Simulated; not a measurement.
Ionisation ladder of neptunium, from Np22+ to Np43+. Each ion is in the ground configuration listed by NIST, and IE = E(next ion) - E(this ion). Calculated with a radial shooting solver on a logarithmic mesh with Libxc functionals: scalar-relativistic Kohn-Sham, PBE, spin-polarised, spherical densities, finite nucleus; open shells are filled with parallel spins first (spin-orbit coupling, left out, can overturn this in heavy ions); Fermi nuclear charge, rms radius 5.7436 fm.

[
 {"species": "Np22+", "configuration": "[Xe] 4f14 5d3", "E (hartree)": "-28573.5700", "IE, Delta-SCF (eV)": "562.29", "-e(HOMO) (eV)": "548.01", "HOMO": "5d up", "<r> HOMO (bohr)": "0.759", "IE, NIST (eV)": "565", "kind": "theory", "error (eV)": "-2.7"},
 {"species": "Np23+", "configuration": "[Xe] 4f14 5d2", "E (hartree)": "-28552.9061", "IE, Delta-SCF (eV)": "591.70", "-e(HOMO) (eV)": "577.32", "HOMO": "5d up", "<r> HOMO (bohr)": "0.751", "IE, NIST (eV)": "596", "kind": "theory", "error (eV)": "-4.3"},
 {"species": "Np24+", "configuration": "[Xe] 4f14 5d1", "E (hartree)": "-28531.1616", "IE, Delta-SCF (eV)": "621.30", "-e(HOMO) (eV)": "606.85", "HOMO": "5d up", "<r> HOMO (bohr)": "0.744", "IE, NIST (eV)": "626", "kind": "theory", "error (eV)": "-4.7"},
 {"species": "Np25+", "configuration": "[Xe] 4f14", "E (hartree)": "-28508.3293", "IE, Delta-SCF (eV)": "782.26", "-e(HOMO) (eV)": "766.67", "HOMO": "5p", "<r> HOMO (bohr)": "0.676", "IE, NIST (eV)": "770", "kind": "theory", "error (eV)": "+12.3"},
 {"species": "Np26+", "configuration": "[Kr] 4d10 4f14 5s2 5p5", "E (hartree)": "-28479.5816", "IE, Delta-SCF (eV)": "814.70", "-e(HOMO) (eV)": "799.12", "HOMO": "5p down", "<r> HOMO (bohr)": "0.672", "IE, NIST (eV)": "810", "kind": "theory", "error (eV)": "+4.7"},
 {"species": "Np27+", "configuration": "[Kr] 4d10 4f14 5s2 5p4", "E (hartree)": "-28449.6419", "IE, Delta-SCF (eV)": "847.15", "-e(HOMO) (eV)": "831.57", "HOMO": "5p down", "<r> HOMO (bohr)": "0.667", "IE, NIST (eV)": "850", "kind": "theory", "error (eV)": "-2.8"},
 {"species": "Np28+", "configuration": "[Kr] 4d10 4f14 5s2 5p3", "E (hartree)": "-28418.5097", "IE, Delta-SCF (eV)": "887.72", "-e(HOMO) (eV)": "871.67", "HOMO": "5p up", "<r> HOMO (bohr)": "0.662", "IE, NIST (eV)": "880", "kind": "theory", "error (eV)": "+7.7"},
 {"species": "Np29+", "configuration": "[Kr] 4d10 4f14 5s2 5p2", "E (hartree)": "-28385.8867", "IE, Delta-SCF (eV)": "921.15", "-e(HOMO) (eV)": "905.13", "HOMO": "5p up", "<r> HOMO (bohr)": "0.658", "IE, NIST (eV)": "980", "kind": "theory", "error (eV)": "-58.9"},
 {"species": "Np30+", "configuration": "[Kr] 4d10 4f14 5s2 5p1", "E (hartree)": "-28352.0351", "IE, Delta-SCF (eV)": "954.57", "-e(HOMO) (eV)": "938.56", "HOMO": "5p up", "<r> HOMO (bohr)": "0.653", "IE, NIST (eV)": "1020", "kind": "theory", "error (eV)": "-65.4"},
 {"species": "Np31+", "configuration": "[Kr] 4d10 4f14 5s2", "E (hartree)": "-28316.9553", "IE, Delta-SCF (eV)": "1119.0", "-e(HOMO) (eV)": "1101.4", "HOMO": "5s", "<r> HOMO (bohr)": "0.600", "IE, NIST (eV)": "1130", "kind": "theory", "error (eV)": "-11.0"},
 {"species": "Np32+", "configuration": "[Kr] 4d10 4f14 5s1", "E (hartree)": "-28275.8346", "IE, Delta-SCF (eV)": "1158.6", "-e(HOMO) (eV)": "1140.9", "HOMO": "5s up", "<r> HOMO (bohr)": "0.596", "IE, NIST (eV)": "1170", "kind": "theory", "error (eV)": "-11.4"},
 {"species": "Np33+", "configuration": "[Kr] 4d10 4f14", "E (hartree)": "-28233.2568", "IE, Delta-SCF (eV)": "1367.4", "-e(HOMO) (eV)": "1336.0", "HOMO": "4f", "<r> HOMO (bohr)": "0.331", "IE, NIST (eV)": "1280", "kind": "theory", "error (eV)": "+87.4"},
 {"species": "Np34+", "configuration": "[Kr] 4d10 4f13", "E (hartree)": "-28183.0054", "IE, Delta-SCF (eV)": "1431.7", "-e(HOMO) (eV)": "1399.9", "HOMO": "4f down", "<r> HOMO (bohr)": "0.328", "IE, NIST (eV)": "1360", "kind": "theory", "error (eV)": "+71.7"},
 {"species": "Np35+", "configuration": "[Kr] 4d10 4f12", "E (hartree)": "-28130.3908", "IE, Delta-SCF (eV)": "1497.0", "-e(HOMO) (eV)": "1464.7", "HOMO": "4f down", "<r> HOMO (bohr)": "0.325", "IE, NIST (eV)": "1430", "kind": "theory", "error (eV)": "+67.0"},
 {"species": "Np36+", "configuration": "[Kr] 4d10 4f11", "E (hartree)": "-28075.3763", "IE, Delta-SCF (eV)": "1563.3", "-e(HOMO) (eV)": "1530.5", "HOMO": "4f down", "<r> HOMO (bohr)": "0.321", "IE, NIST (eV)": "1510", "kind": "theory", "error (eV)": "+53.3"},
 {"species": "Np37+", "configuration": "[Kr] 4d10 4f10", "E (hartree)": "-28017.9259", "IE, Delta-SCF (eV)": "1630.5", "-e(HOMO) (eV)": "1597.3", "HOMO": "4f down", "<r> HOMO (bohr)": "0.318", "IE, NIST (eV)": "1590", "kind": "theory", "error (eV)": "+40.5"},
 {"species": "Np38+", "configuration": "[Kr] 4d10 4f9", "E (hartree)": "-27958.0046", "IE, Delta-SCF (eV)": "1698.7", "-e(HOMO) (eV)": "1665.1", "HOMO": "4f down", "<r> HOMO (bohr)": "0.315", "IE, NIST (eV)": "1670", "kind": "theory", "error (eV)": "+28.7"},
 {"species": "Np39+", "configuration": "[Kr] 4d10 4f8", "E (hartree)": "-27895.5783", "IE, Delta-SCF (eV)": "1767.8", "-e(HOMO) (eV)": "1733.7", "HOMO": "4f down", "<r> HOMO (bohr)": "0.312", "IE, NIST (eV)": "1740", "kind": "theory", "error (eV)": "+27.8"},
 {"species": "Np40+", "configuration": "[Kr] 4d10 4f7", "E (hartree)": "-27830.6141", "IE, Delta-SCF (eV)": "1855.0", "-e(HOMO) (eV)": "1819.9", "HOMO": "4f up", "<r> HOMO (bohr)": "0.308", "IE, NIST (eV)": "1820", "kind": "theory", "error (eV)": "+35.0"},
 {"species": "Np41+", "configuration": "[Kr] 4d10 4f6", "E (hartree)": "-27762.4436", "IE, Delta-SCF (eV)": "1927.0", "-e(HOMO) (eV)": "1891.5", "HOMO": "4f up", "<r> HOMO (bohr)": "0.305", "IE, NIST (eV)": "1910", "kind": "theory", "error (eV)": "+17.0"},
 {"species": "Np42+", "configuration": "[Kr] 4d10 4f5", "E (hartree)": "-27691.6265", "IE, Delta-SCF (eV)": "2000.0", "-e(HOMO) (eV)": "1964.0", "HOMO": "4f up", "<r> HOMO (bohr)": "0.302", "IE, NIST (eV)": "1990", "kind": "theory", "error (eV)": "+10.0"},
 {"species": "Np43+", "configuration": "[Kr] 4d10 4f4", "E (hartree)": "-27618.1282", "IE, Delta-SCF (eV)": "2073.9", "-e(HOMO) (eV)": "2037.5", "HOMO": "4f up", "<r> HOMO (bohr)": "0.300", "IE, NIST (eV)": "2070", "kind": "theory", "error (eV)": "+3.9"}
]

Reference values: NIST Atomic Spectra Database (exp. = measured, semi-emp. = semi-empirical, theory = theoretical value adopted there). The ionisation energy per charge of the ion left behind rises most, in proportion, at Np25+ ([Xe] 4f14), from 24.852 to 30.087 eV. Open shells are spherical and high-spin; term and fine-structure splittings are not resolved. Spin-orbit splitting is averaged out at the scalar-relativistic level.

Time and hardware: 23 timed runs behind this took 0.17 to 0.25 s of wall time each (median 0.19 s), on one thread (processor not recorded).
